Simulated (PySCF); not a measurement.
**La(NC)3: one run**

La(NC)3 (singlet). PySCF 2.14.0, RKS PBE0, La lcecp-1-SVP with ECP46, N def2-SVP, C def2-SVP; non-relativistic Hamiltonian with scalar-relativistic core potentials where named; density fitting; no spin-orbit coupling. The geometry is an unrelaxed template.

```python
mol = gto.M(atom='''
La     0.00000     0.00000     0.00000
N      2.43660     0.00000     0.00000
C      3.61660     0.00000     0.00000
N     -1.21830     2.11020     0.00000
C     -1.80830     3.13210     0.00000
N     -1.21830    -2.11020     0.00000
C     -1.80830    -3.13210     0.00000''',
    basis={'La': 'lcecp-1-SVP', 'N': 'def2-SVP', 'C': 'def2-SVP'},
    ecp={'La': 'lcecp-1-SVP'},
    charge=0, spin=0)
mf = dft.RKS(mol, xc='PBE0')
mf.grids.atom_grid = (50, 194)  # f atoms: unpruned, at least (60, 302)
mf = mf.density_fit()  # fitting sets: La AutoAux, N def2-universal-JKFIT, C def2-universal-JKFIT
mf.conv_tol = 1e-08; mf.max_cycle = 55
mf.kernel(dm0)  # dm0: free metal ions and neutral atoms
```

Run from Python with OMP_NUM_THREADS=2; the lines above give its settings. Where DIIS fails, smearing, a level shift and second-order steps follow.
It took 5.7 s on 2 threads of Arm Neoverse N1 (shared host), peak memory 0.6 GiB.

Where do the frontier levels lie, over both spins?

HOMO -8.47 eV, LUMO -3.80 eV. The large-core potential holds the 4f shell empty.

What does the SCF print?


```
init E= -313.620729118333
cycle= 1 E= -309.568581707572  delta_E= 4.05  |g|= 0.408  |ddm|= 3.37
cycle= 2 E= -309.488330982382  delta_E= 0.0803  |g|= 0.72  |ddm|= 0.891
cycle= 3 E= -309.606496529544  delta_E= -0.118  |g|= 0.128  |ddm|= 0.583
cycle= 4 E= -309.609924162097  delta_E= -0.00343  |g|= 0.0303  |ddm|= 0.105
...
cycle= 7 E= -309.610217058799  delta_E= -3.46e-08  |g|= 4.71e-05  |ddm|= 0.000582
cycle= 8 E= -309.610217059441  delta_E= -6.42e-10  |g|= 2.08e-05  |ddm|= 7.04e-05
Extra cycle  E= -309.610217059103  delta_E= 3.38e-10  |g|= 4.45e-05  |ddm|= 4.46e-05
converged SCF energy = -309.610217059103
```

What are the Mulliken charges and spins?


```json
{"atom": "La1", "charge (e)": "1.561", "spin (e)": "0.000"}
{"atom": "N2", "charge (e)": "-0.398", "spin (e)": "0.000"}
{"atom": "C3", "charge (e)": "-0.123", "spin (e)": "0.000"}
{"atom": "N4", "charge (e)": "-0.398", "spin (e)": "0.000"}
{"atom": "C5", "charge (e)": "-0.123", "spin (e)": "0.000"}
{"atom": "N6", "charge (e)": "-0.398", "spin (e)": "0.000"}
{"atom": "C7", "charge (e)": "-0.123", "spin (e)": "0.000"}
```
